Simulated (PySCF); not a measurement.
## Dipole response of Po²⁺ (polonium, charge +2)

[Xe] 4f14 5d10 6s2 6p2, high-spin 3P determinant. Computed with PySCF 2.14 in ANO-RCC-VTZP, with the spin-free X2C one-electron Hamiltonian (Gaussian nucleus). Coupled (time-dependent) response in atomic units; α is the mean over directions. The basis has no added diffuse functions, which lowers α and C₆.

```csv
method,mean α (bohr³),"α xx, yy, zz",C₆ (like pair),S(−4)
M06-2X,14.42,"13.95, 14.65, 14.65",112.2,39.30
```

S(−4) is the Cauchy moment in α(ω) = α(0) + S(−4) ω² + …

Spin-orbit coupling is absent.

α(iu) at M06-2X:

```tsv
u (hartree)	α(iu) (bohr³)
0	14.42
0.0500	14.32
0.100	14.04
0.200	13.03
0.300	11.71
0.500	9.051
0.750	6.593
1.00	5.016
1.50	3.263
2.00	2.340
3.00	1.398
5.00	0.6661
```

A single London oscillator, α(iu) = α/(1 + u²/ω²), gives C₆ = (3/4) ω α². Matching the computed C₆ needs ω = 4 × 112.2 / (3 × 14.42²) = 0.719 hartree.

For an ion, C₆ is the dispersion term alone; charge-induced terms of lower order in 1/R come first.

The components differ because the open shell of this determinant is not spherical; for a pure term their mean is the scalar polarisability.

Spin-orbit coupling is strong in this species (close to jj coupling), so the high-spin LS determinant is a model state, not a physical level.
